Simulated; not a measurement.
Species: Sg2+. Configuration: [Rn] 5f14 6d3 7d1 (not the ground configuration). Method: scalar-relativistic Kohn-Sham, LDA (Slater exchange, Perdew-Wang correlation), spin-polarised, spherical densities, finite nucleus; open shells are filled with parallel spins first (spin-orbit coupling, left out, can overturn this in heavy ions); Fermi nuclear charge, rms radius 5.97 fm (estimated from 0.836 A^(1/3) + 0.57 fm); computed with a radial shooting solver on a logarithmic mesh with Libxc functionals.

X-ray form factor f0, the Fourier transform of the density (f0(0) = 104):

| sin(theta)/lambda (1/angstrom) | f0 (electrons) |
|---|---|
| 0.05 | 102.621 |
| 0.1 | 99.458 |
| 0.15 | 95.520 |
| 0.2 | 91.003 |
| 0.25 | 86.163 |
| 0.3 | 81.325 |
| 0.4 | 72.384 |
| 0.5 | 64.785 |
| 0.6 | 58.463 |
| 0.8 | 48.765 |
| 1 | 41.773 |
| 1.25 | 35.362 |
| 1.5 | 30.379 |
| 2 | 22.536 |

Run time: the run behind this needed 0.41 s on one thread (processor not recorded).
